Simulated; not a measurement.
C₂H₁₀Al₂⁺, that is (H2Al-mu-Me)2 with one electron fewer. Total charge 1; doublet. Geometry PBE-D4/def2-SVP, that of the neutral singlet; atoms count from 1.

```xyz
14

Al   -0.0323   -0.6401    1.1309
H     1.3416   -1.2034    1.7190
H    -1.4452   -0.8185    1.8541
C     0.3813    1.4474    0.8302
Al    0.0284    0.6409   -1.1307
H     1.4378    0.8239   -1.8595
H    -1.3492    1.2019   -1.7124
C    -0.3780   -1.4482   -0.8307
H    -0.0439    2.3610    0.3524
H    -0.0787    1.5149    1.8439
H     1.4702    1.6100    0.9485
H     0.0464   -2.3606   -0.3498
H     0.0875   -1.5159   -1.8419
H    -1.4660   -1.6133   -0.9540
```

Problem. Estimate the Mulliken populations from the PBE0/def2-TZVP orbitals of the program.

Solution. 
```json
{"atom": "Al1", "charge (e)": "0.36", "spin (α − β)": "0.09"}
{"atom": "H2", "charge (e)": "0.03", "spin (α − β)": "0.18"}
{"atom": "H3", "charge (e)": "0.03", "spin (α − β)": "0.18"}
{"atom": "C4", "charge (e)": "-0.62", "spin (α − β)": "0.04"}
{"atom": "Al5", "charge (e)": "0.36", "spin (α − β)": "0.09"}
{"atom": "H6", "charge (e)": "0.03", "spin (α − β)": "0.18"}
{"atom": "H7", "charge (e)": "0.03", "spin (α − β)": "0.18"}
{"atom": "C8", "charge (e)": "-0.62", "spin (α − β)": "0.04"}
{"atom": "H9", "charge (e)": "0.23", "spin (α − β)": "0.00"}
{"atom": "H10", "charge (e)": "0.23", "spin (α − β)": "0.00"}
{"atom": "H11", "charge (e)": "0.22", "spin (α − β)": "0.01"}
{"atom": "H12", "charge (e)": "0.23", "spin (α − β)": "0.00"}
{"atom": "H13", "charge (e)": "0.23", "spin (α − β)": "0.00"}
{"atom": "H14", "charge (e)": "0.22", "spin (α − β)": "0.01"}
```
Mulliken values depend strongly on the basis.

Problem. Where does the spin sit?

Solution. Summed by element: Al 0.18, H 0.74, C 0.09, of 1 unpaired in all. Largest on single atoms: H7 0.18, H3 0.18, H6 0.18.

Problem. And the Mayer bond orders between heavy atoms (over 0.3)?

Solution. Al1–C4 0.60 (2.15 Å); Al1–C8 0.59 (2.15 Å); C4–Al5 0.60 (2.15 Å); Al5–C8 0.60 (2.15 Å).
